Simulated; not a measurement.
Consider the ligand exchange at a B–C bond: `BCCBO` + `N=CO` → `BN=CO` + `CCBO`.

Isolated molecules relaxed with PBE0-D4/def2-TZVP; ΔE leaves out vibrations. CCSD(T)/CBS is the MP2 limit (def2-TZVPP, def2-QZVPP) plus CCSD(T) − MP2 in def2-TZVPP, frozen cores. This one scheme is used for every species. DFT in def2-TZVPP. B3LYP here is the variant with VWN-RPA as its local correlation; programs differ in this. Each species was taken in one conformer, which may not be the lowest.

(1) Is it downhill or uphill in electronic energy at CCSD(T)/CBS, and by how much? (Best estimate.)

(2) What do these levels give: ωB97X-V, B2PLYP, PBE, PBE0, B3LYP, MP2/def2-TZVPP, SCS-MP2/def2-TZVPP, CCSD(T)/def2-TZVPP, HF/def2-QZVPP, MP2/def2-QZVPP, HF/CBS(def2), CCSD/CBS(def2)? (Best estimate.)

Largest T1 diagnostic among the species: 0.015.

Answers

(1) Computed: Downhill: ΔE = -25.5 kcal/mol.

(2) The calculation gave: ωB97X-V -25.6, B2PLYP -28.0, PBE -29.4, PBE0 -27.7, B3LYP -29.2, MP2/def2-TZVPP -26.4, SCS-MP2/def2-TZVPP -26.0, CCSD(T)/def2-TZVPP -25.8, HF/def2-QZVPP -24.2, MP2/def2-QZVPP -26.2, HF/CBS(def2) -24.2, CCSD/CBS(def2) -25.0 kcal/mol.

From PBE to PBE0 (25 % exact exchange), in def2-TZVPP and without D4, ΔE moves by +1.7 kcal/mol. In def2-TZVPP, CCSD(T) changes the Hartree–Fock value by −1.5 kcal/mol (the triples alone add −0.5 kcal/mol) and MP2 changes it by −2.1 kcal/mol.

Wall times of runs on species here (6 to 13 atoms): PBE0-D4/def2-TZVPP single point (4 runs), 0.85 to 5.5 s each on 2 to 4 threads; MP2/def2-QZVPP single point (3 runs), 22 to 40 s each on 2 to 4 threads; CCSD(T)/def2-TZVPP single point (4 runs), 8 s to 2.9 min each on 2 to 4 threads; CCSD(T)/def2-QZVPP single point, 9.2 min on 2 threads. They ran on Arm Neoverse N1 or Arm Neoverse V2 (where recorded). Some hosts were shared, and the program was a development build.
